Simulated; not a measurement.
`[NH2][Sc]([NH2])[O][SiH3]` + `CO[SiH2]N` → `CO[SiH2]N[SiH3]` + `[NH2][Sc]([NH2])[OH]`  (ligand exchange at the Si–O bond)

Calculated with an electronic-structure code (gas phase, PBE0-D4/def2-TZVP geometries, no zero-point term in ΔE). CBS: MP2 limit from def2 TZ/QZ plus the TZ coupled-cluster correction, frozen cores. This one scheme is used for every species. Functionals use def2-TZVPP. For Sc outer-core shells are correlated without core-valence functions, which leaves a few kJ/mol of doubt a bond. Scalar relativity is left out up to krypton. Each species was taken in one conformer, which may not be the lowest.

```json
{"level": "r2SCAN", "ΔE (kJ/mol)": "64.3"}
{"level": "MP2/def2-QZVPP", "ΔE (kJ/mol)": "62.5"}
```

Q: What does CCSD(T)/CBS give? (Estimate.)

A: the program gave: +63.2 kJ/mol. The listed levels differ from it by 1.1, -0.7 kJ/mol.

Largest T1 diagnostic among the species: 0.015.

In def2-TZVPP, CCSD(T) changes the Hartree–Fock value by −11.4 kJ/mol (the triples alone add −1.3 kJ/mol) and MP2 changes it by −12.3 kJ/mol. The D4 term adds −3.8 kJ/mol with B3LYP and −2.0 kJ/mol with PBE0; it sums over pairs of atoms, weighted by their polarisabilities, and B3LYP, whose exchange is more repulsive, gets the larger term.

CCSD(T)/CBS has its own doubt, a few kJ/mol and more with outer-core shells, so smaller differences from it don't rank the levels.

B3LYP here is the variant with VWN-RPA as its local correlation; programs differ in this.

Wall times of runs on species here (9 to 14 atoms): PBE0-D4/def2-TZVPP single point (4 runs), 1.9 to 7.5 s each on 2 to 4 threads; CCSD(T)/def2-TZVPP single point (4 runs), 8 s to 25 min each on 2 to 4 threads, plus one NVIDIA H100 GPU for one of the runs. They ran on various AMD EPYC, Arm Neoverse and Intel Xeon processors. The hosts and some GPUs were shared, and the program was a development build.
